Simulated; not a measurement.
Delta-SCF ionisation energy (eV) across the periodic table, neutral atoms in their NIST ground configurations, period by period with the f blocks last; some elements are not shown. Calculated with a radial shooting solver on a logarithmic mesh with Libxc functionals: scalar-relativistic Kohn-Sham, r2SCAN, spin-polarised, spherical densities, finite nucleus; open shells are filled with parallel spins first (spin-orbit coupling, left out, can overturn this in heavy ions); meta-GGA in the generalised Kohn-Sham scheme; Fermi nuclear charge, rms radius of each element as measured or else 0.836 A^(1/3) + 0.57 fm.

He 24.622
Li 5.395  Be 8.792  B 8.306  C 11.865  N 15.470  O 12.886  F 17.751  Ne 22.487
Mg 7.380  Al 5.898  Si 8.413  P 10.903  S 9.938  Cl 13.101  Ar 16.156
K 4.269  Ca 5.832  Sc 6.185  Ti 6.426  V 5.553  Cr 7.355  Mn 6.946  Fe 7.652  Co 7.902  Ni 6.992  Cu 8.257  Zn 9.411  Ga 5.850  Ge 8.161  As 10.282  Se 9.285  Br 11.984  Kr 14.435
Rb 4.090  Sr 5.427  Zr 6.123  Nb 7.181  Mo 7.478  Tc 6.543  Ru 7.703  Rh 7.740  Pd 8.926  Ag 7.791  Cd 8.856  In 5.487  Sn 7.511  Sb 9.315  Te 8.402  I 10.652  Xe 12.665
Cs 3.782  Ba 4.928  Lu 5.281  Hf 6.934  Ta 7.020  W 7.155  Re 7.269  Os 8.161  Ir 8.820  Pt 9.510  Au 9.548  Hg 10.370  Tl 5.206  Pb 7.183  Bi 8.881  Po 7.886  At 10.008  Rn 11.867
Fr 3.950  Ra 5.001  Lr 4.003  Rf 5.970  Db 7.342  Sg 8.654  Bh 9.915  Hs 7.530
La 5.277  Ce 5.387  Pr 5.111  Pm 5.191  Sm 5.232  Eu 5.273  Gd 5.623  Dy 5.709  Ho 5.816  Er 5.916  Tm 6.013  Yb 6.108
Ac 5.144  Th 6.595  Pa 5.646  U 5.729  Np 5.736  Pu 5.432  Am 5.469  Cm 5.682  Bk 5.874  Cf 6.010  Es 6.128  Fm 6.236  Md 6.338  No 6.436

Open shells are spherical and high-spin; term and fine-structure splittings are not resolved. Spin-orbit splitting is averaged out at the scalar-relativistic level.

Timing: 206 timed runs behind this needed 0.04 to 3.5 s of wall time each (median 0.19 s), on one thread (processor not recorded).
